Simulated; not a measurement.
Energy difference R1 + 2 R2 + R3 + 3 R4 → 6 P1 + P2, each structure at its B3LYP-D3(BJ)/def2-SVP stationary point, reached from a drawn start (curvature not checked).
R1: CH4 (SMILES C), charge 0, multiplicity 1.
P1, H2 (SMILES [H][H]) (charge 0, multiplicity 1, Z-matrix in Å and degrees):
```
H
H 1 0.7609
```
R2: H2O (SMILES O), charge 0, multiplicity 1.
R3, HF (SMILES F) (charge 0, multiplicity 1):
```json
[
 {"atom": "F", "x (Å)": "0.0000", "y (Å)": "0.0000", "z (Å)": "0.4624"},
 {"atom": "H", "x (Å)": "0.0000", "y (Å)": "0.0000", "z (Å)": "-0.4624"}
]
```
R4, SiH4 (SMILES [SiH4]) (charge 0, multiplicity 1, Z-matrix in Å and degrees):
```
Si
H 1 1.4905
H 1 1.4905 2 109.47
H 1 1.4905 2 109.47 3 120.00
H 1 1.4905 2 109.47 3 -120.00
```
P2: CH9FO2Si3 (SMILES C[Si](F)(O[SiH3])O[SiH3]), charge 0, multiplicity 1.

P less R. No zero-point or thermal terms. One arrangement of each flexible species, with no search for the lowest.

Frozen-core correlation throughout.

Codes used: unnamed code (Gaussian basis) for Hartree–Fock, density functionals and correlated methods. All values are computed, each at the level named.

**Question.** Give the reaction energy at the level CCSD(T)/cc-pV(D+d)Z.

**Answer.** -85.4 kcal/mol

**Question.** What reaction energy does wB97M-V/def2-TZVPP give?

**Answer.** -107.5 kcal/mol

**Question.** Give the reaction energy at the level HF/cc-pV(T+d)Z.

**Answer.** -98.4 kcal/mol

The program is a quantum-chemistry and plane-wave code.
